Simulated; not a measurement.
Consider the ligand exchange at the Si–O bond: `CCBO[SiH3]` + `C[O][Hf]([NH2])([OH])[OH]` → `C[O][Hf]([NH2])([OH])[O][SiH3]` + `CCBO`.

Computed with an electronic-structure code on PBE0-D4/def2-TZVP structures; ΔE is electronic, products minus reactants. CCSD(T)/CBS adds triple-zeta CCSD(T) − MP2 to the extrapolated MP2 energy (def2 sets, frozen cores). Functionals use def2-TZVPP. Elements past krypton have def2 core potentials. For Hf outer-core shells are correlated without core-valence functions, which leaves a few kJ/mol of doubt a bond. One conformer a species, not always the lowest.

`CCBO[SiH3]`:

Cartesian coordinates in Å:
```
C 1.978 1.483 0.077
C 1.232 0.298 -0.528
B -0.068 -0.132 0.226
O -1.056 -0.781 -0.439
Si -2.502 -1.407 0.058
H 2.921 1.679 -0.438
H 2.206 1.309 1.132
H 1.381 2.397 0.024
H 1.883 -0.592 -0.505
H 1.018 0.459 -1.590
H -0.210 0.070 1.410
H -2.703 -1.160 1.510
H -2.497 -2.865 -0.214
H -3.582 -0.757 -0.723
```

`C[O][Hf]([NH2])([OH])[OH]`:

Z-matrix (Å, degrees):
```
C
O 1 1.385
H 1 1.097 2 110.8
H 1 1.097 2 111.2 3 120.2
H 1 1.097 2 110.7 3 -119.7
Hf 2 1.927 1 165.4 3 -114.4
O 6 1.936 2 108.8 1 111.9
N 6 2.045 2 110.4 1 -4.9
O 6 1.938 2 108.6 1 -122.0
H 7 0.951 6 158.7 2 51.1
H 8 1.010 6 125.6 2 91.8
H 8 1.010 6 125.7 2 -90.5
H 9 0.951 6 155.9 2 -32.3
```

`C[O][Hf]([NH2])([OH])[O][SiH3]`:

Cartesian coordinates in Å:
```
C -0.802 -2.840 -0.471
O -0.168 -1.675 -0.067
Hf 0.624 -0.047 0.562
N 2.444 0.153 -0.341
O 0.938 0.034 2.464
O -0.559 1.426 0.023
Si -1.381 2.714 -0.525
H -0.136 -3.444 -1.097
H -1.097 -3.444 0.394
H -1.703 -2.610 -1.051
H 3.266 0.546 0.095
H 2.679 -0.122 -1.283
H 0.841 -0.077 3.403
H -1.321 2.782 -2.012
H -0.813 3.975 0.025
H -2.811 2.628 -0.119
```

`CCBO`:

Cartesian coordinates in Å:
```
C -0.529 0.708 1.145
C 0.386 0.368 -0.030
B -0.184 -0.731 -0.994
O 0.577 -1.696 -1.562
H -0.656 -0.148 1.813
H -0.135 1.534 1.743
H -1.523 0.996 0.796
H 1.392 0.111 0.330
H 0.519 1.269 -0.647
H -1.347 -0.753 -1.300
H 1.500 -1.657 -1.293
```

```tsv
species	B97M-V energy (Eh)
`CCBO[SiH3]`	-471.27243
`C[O][Hf]([NH2])([OH])[OH]`	-371.07296
`C[O][Hf]([NH2])([OH])[O][SiH3]`	-661.74845
`CCBO`	-180.61075
```

Question: Work out ΔE.

Answer: ΔE = (-661.74845) + (-180.61075) − (-471.27243) − (-371.07296) = -0.01381 Eh = -8.7 kcal/mol. CCSD(T)/CBS gives -8.1 kcal/mol.

Largest T1 diagnostic among the species: 0.015.

At CCSD(T), def2-SVP lies −2.3 kcal/mol from the extrapolated value and def2-TZVPP −1.0 kcal/mol. Leaving LDA and LC-ωPBE aside and taking each functional with its dispersion term where it has one, the values, not all of them listed here, spread over 0.9 kcal/mol, from B97M-V to BLYP-D4.

Wall-clock times of runs on species here (11 to 16 atoms): BLYP-D4/def2-TZVPP single point (4 runs), 2.1 to 4.3 s each on 2 to 4 threads, plus one NVIDIA H100 GPU for 2 of the runs; PBE0-D4/def2-TZVPP single point (4 runs), 2 to 5.5 s each on 2 to 4 threads, plus one NVIDIA H100 GPU for 2 of the runs; PBE0-D4/def2-TZVP relaxation (4 runs), 51 s to 2.1 min each on 2 to 4 threads, plus one NVIDIA H100 GPU for 2 of the runs; PBE0-D4/def2-TZVP vibrational analysis (4 runs), 2.5 to 4 min each on 2 to 4 threads, plus one NVIDIA H100 GPU for 2 of the runs. The processor was AMD EPYC 7R13 (where recorded). Some hosts and some GPUs were shared with other jobs. The program was a development build.
